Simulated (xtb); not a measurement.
The aim was a calculation of N (SMILES [N+]), charge +1, triplet with GFN2-xTB (xtb).

The xtb input:
```
$ xtb mol.xyz --gfn 2 --chrg 1 --uhf 2 --json

# file mol.xyz
2

N     0.00000000    0.00000000    0.00000000
N     0.00000000    0.00000000    0.00000000
```

Output, abridged:

```
   ID    Z sym.   atoms
    1    7 N      1, 2

           -------------------------------------------------
          |                Calculation Setup                |
           -------------------------------------------------

########################################################################
[ERROR] Program stopped due to fatal error
-3- Some atoms in the start geometry are *very* close
-2- XTB REFUSES TO CONTINUE WITH THIS CALCULATION!
-1- Found *very* short distance of  0.000E+00 for N1-N2
########################################################################
```

Task: Diagnose this run.

Result: The line of atom 1 was pasted twice. The program stops before any SCF cycle: `-1- Found *very* short distance of  0.000E+00 for N1-N2`. Mend: delete the second copy.
```diff
 # file mol.xyz
-2
+1
-N     0.00000000    0.00000000    0.00000000
```
The mended run converges to -1.91098 Eh.
